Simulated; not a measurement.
The input (input.yaml):

```yaml
crystal:
  periodic: [false, false, false]
  atoms:
    - { symbol: Si, position_ang: [-0.785601, 1.035789, -0.824142] }
    - { symbol: C, position_ang: [0.538141, -1.836511, -0.436325] }
    - { symbol: H, position_ang: [-1.35175, -0.121943, -1.579438] }
    - { symbol: H, position_ang: [-1.375438, 2.30663, -1.370913] }
    - { symbol: C, position_ang: [-1.054156, 0.955209, 1.03892] }
    - { symbol: H, position_ang: [2.202317, 0.696199, 0.483218] }
    - { symbol: F, position_ang: [0.872659, 1.14767, -1.170121] }
    - { symbol: H, position_ang: [1.08161, -1.18629, 0.235982] }
    - { symbol: F, position_ang: [2.136614, 0.370401, 1.345225] }
    - { symbol: H, position_ang: [0.927163, -2.852035, -0.322988] }
    - { symbol: H, position_ang: [-0.52503, -1.844023, -0.187976] }
    - { symbol: H, position_ang: [0.682671, -1.518165, -1.470257] }
    - { symbol: H, position_ang: [-2.103755, 0.718499, 1.248034] }
    - { symbol: H, position_ang: [-0.82684, 1.923121, 1.496007] }
    - { symbol: H, position_ang: [-0.418705, 0.205449, 1.514675] }
magnetization:
  spin_polarized: true
basis:
  gaussian: { orbitals: "6-31G" }
hamiltonian:
  xc: pbe0
relax:
  f_tol: 0.03
  max_steps: 50
output:
  orbitals: {}
```

Run as:

```bash
$ dft run input.yaml --threads 2 --pin off --max-ram 3072MiB --backend cpu --events-out ev --progress --plain --runs-dir out
```

Hardware: 2 threads of Arm Neoverse V2 (shared host).

Roughly how long does this run take, and how much memory?

29 s, with a peak of 0.23 GiB, for 10 ionic steps.
